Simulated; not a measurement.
Br I, 35 electrons, occupied as [Ar] 3d10 4s2 4p5.

All-electron calculation, Dirac Kohn-Sham, PBE, spin-unpolarised, spherical densities, point nucleus; open shells fill j = l - 1/2 first. Program: a radial shooting solver on a logarithmic mesh with Libxc functionals.

Energy parts (eV):
part                       energy
total                  -70929.122
kinetic                 72733.080
electron-nucleus      -171316.490
Hartree                 30163.254
exchange-correlation    -2508.966

Orbitals (lengths in bohr, moments of r in powers of bohr):
\begin{tabular}{lrrrrr}
orbital & occ. & eigenvalue (eV) & <r> & <1/r> & small-component weight \\ \hline
1s1/2 & 2 & -13313.41 & 0.04275 & 35.66 & 1.61e-02 \\
2s1/2 & 2 & -1732.204 & 0.1893 & 7.955 & 3.18e-03 \\
2p1/2 & 2 & -1559.822 & 0.1627 & 7.922 & 3.18e-03 \\
2p3/2 & 4 & -1512.319 & 0.1666 & 7.662 & 3.10e-03 \\
3s1/2 & 2 & -237.9209 & 0.5513 & 2.606 & 7.66e-04 \\
3p1/2 & 2 & -177.9928 & 0.5570 & 2.488 & 7.14e-04 \\
3p3/2 & 4 & -171.1588 & 0.5675 & 2.425 & 6.94e-04 \\
3d3/2 & 4 & -67.2836 & 0.5880 & 2.162 & 5.73e-04 \\
3d5/2 & 6 & -66.1986 & 0.5922 & 2.146 & 5.68e-04 \\
4s1/2 & 2 & -20.0972 & 1.676 & 0.7947 & 1.12e-04 \\
4p1/2 & 2 & -8.1701 & 2.074 & 0.6397 & 7.48e-05 \\
4p3/2 & 3 & -7.6751 & 2.124 & 0.6236 & 7.16e-05 \\
\end{tabular}

The highest occupied level is 4p3/2 at -7.675 eV. The density falls to 0.001 e/bohr^3 at r = 4.16 bohr. Summed over all electrons, <r^2> = 40.14 bohr^2, which gives a Langevin (diamagnetic) susceptibility term of -31.8 x 10^-6 cm^3/mol.

Cost: the calculation behind this needed 0.12 s of wall time on one thread (processor not recorded).
